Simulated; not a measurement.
Question: These are the eigenvalues of the occupied orbitals of an atom or ion with whole-number occupations (hartree). Method: Dirac Kohn-Sham, PBEsol, spin-unpolarised, spherical densities, point nucleus; computed with a radial shooting solver on a logarithmic mesh with Libxc functionals.

1s1/2: -3518.555
2s1/2: -637.8189
2p1/2: -613.3234
2p3/2: -517.7975
3s1/2: -156.0936
3p1/2: -145.0197
3p3/2: -123.4863
3d3/2: -105.4942
3d5/2: -100.9665
4s1/2: -37.25951
4p1/2: -32.40644
4p3/2: -27.02516
4d3/2: -19.17032
4d5/2: -18.16715
4f5/2: -7.92772
4f7/2: -7.68902
5s1/2: -7.50114
5p1/2: -5.76674
5p3/2: -4.66697
5d3/2: -2.20482
5d5/2: -2.06008
6s1/2: -1.34713
6p1/2: -0.93478
6p3/2: -0.79683

Which element is it, and in what charge state? The configuration may be excited. Open shells, if any, fill j = l - 1/2 first.

Answer: Z = 85, astatine, charge +2: At2+ in [Hg] 6p3. The list shows which subshells hold electrons but not how many an open one holds; the 1s level, -3518.6 hartree, gives Z - s = 83.9 by -(Z - s)^2/2, which with screening and relativity narrows Z to a few neighbours, and the depths of the outer levels then fix element, charge and occupations together.

Run time: the run behind this took 0.24 s of wall time on one thread of Intel Xeon Platinum 8488C. The host was shared with other jobs, which can slow a run.
